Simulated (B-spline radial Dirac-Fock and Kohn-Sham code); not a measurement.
## Form factor and incoherent scattering function of Bk⁷²⁺

System: Bk⁷²⁺, configuration [Ar] 3d7.

Level of theory: relativistic Hartree-Fock (Dirac-Fock) wave functions, averaged over the configuration; a B-spline atomic structure program. f₀ is the Fourier transform of the spherical electron density, S the Waller-Hartree incoherent function, and s = sin θ/λ. The electron scattering factor follows from the Mott-Bethe formula f_e = 0.023934 Å⁻¹·(Z − f₀)/s².

```csv
s (Å⁻¹),f₀,S,f_e (Å)
0,25.000,0.000,–
0.05,24.994,0.005,689.355
0.1,24.977,0.021,172.380
0.15,24.948,0.047,76.644
0.2,24.908,0.083,43.136
0.25,24.856,0.129,27.627
0.3,24.793,0.185,19.202
0.35,24.719,0.252,14.122
0.4,24.634,0.328,10.825
0.45,24.538,0.413,8.565
0.5,24.431,0.508,6.947
0.6,24.186,0.725,4.841
0.7,23.902,0.976,3.570
0.8,23.579,1.258,2.746
0.9,23.220,1.570,2.180
1,22.829,1.909,1.775
1.1,22.407,2.271,1.475
1.2,21.958,2.653,1.247
1.4,20.989,3.467,0.928
1.6,19.947,4.328,0.720
1.8,18.858,5.214,0.577
2,17.744,6.106,0.474
2.5,14.994,8.267,0.314
3,12.502,10.220,0.225
3.5,10.421,11.915,0.169
4,8.795,13.363,0.132
5,6.710,15.659,0.086
6,5.606,17.381,0.061
```

f₀ starts at the number of electrons, 25, and has fallen to half at s ≈ 3.00 Å⁻¹. The sum of ⟨r²⟩ over the electrons is 0.3138 bohr². For an ion f_e diverges as s goes to zero, because of the net charge.

Values without a named source are computed, but for edge energies of neutral atoms, which are taken from tables.
